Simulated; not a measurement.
`C[SiH](I)C=N` and `C[SiH](I)CF` differ in one atom or group.

PBE0-D4/def2-TZVP geometries, multiplicity 1. Each molecule was computed in one conformer, which needn't be the lowest.

Elements past krypton have def2 core potentials.  Spin–orbit coupling is left out; it splits and shifts lone-pair levels of the heavy atoms by tenths of an eV.

```csv
property,`C[SiH](I)C=N`
HOMO–LUMO gap (ωB97M-V/def2-TZVPP) / eV,10.35
LUMO energy (B3LYP/def2-TZVPP) / eV,-1.53
size of the dipole moment (ωB97M-V/def2-TZVPP) / D,1.51
HOMO–LUMO gap (B3LYP/def2-TZVPP) / eV,5.62
LUMO energy (ωB97M-V/def2-TZVPP) / eV,0.79
LUMO energy (PBE/def2-TZVPP) / eV,-2.34
```

(1) Give the same properties after the change, and the shifts. (Best estimate.)

Results:

(1) The program gave:
```
                                          property  `C[SiH](I)CF`  shift
           HOMO–LUMO gap (ωB97M-V/def2-TZVPP) / eV          11.22   0.87
               LUMO energy (B3LYP/def2-TZVPP) / eV          -0.65   0.88
size of the dipole moment (ωB97M-V/def2-TZVPP) / D           0.77  -0.74
             HOMO–LUMO gap (B3LYP/def2-TZVPP) / eV           6.79   1.17
             LUMO energy (ωB97M-V/def2-TZVPP) / eV           1.40   0.61
                 LUMO energy (PBE/def2-TZVPP) / eV          -1.32   1.02
```

With PBE0 the HOMO falls by 0.31 eV and the LUMO rises by 0.88 eV, so the gap widens by about 1.19 eV. PBE moves the HOMO by -0.45 eV and ωB97M-V by -0.27 eV. Dipoles are sizes alone; their direction can turn.

Positive LUMOs are unbound, so they and the gaps depend on the basis.

B3LYP here is the variant with VWN-RPA as its local correlation; programs differ in this.

Wall-clock times of runs on species here (11 atoms): PBE0-D4/def2-TZVPP single point (2 runs), 3.2 to 5.5 s each on 2 to 4 threads; B97M-V/def2-TZVPP single point, 7.5 s on 4 threads; PBE0-D4/def2-TZVP relaxation (2 runs), 13 to 31 s each on 2 to 4 threads, plus one NVIDIA H100 GPU for one of the runs; PBE0-D4/def2-TZVP vibrational analysis, 2.9 min on 4 threads. They ran on AMD EPYC 7R13 or Intel Xeon at 2.8 GHz. The hosts and some GPUs were shared, so the times are rough. The program was a development build.
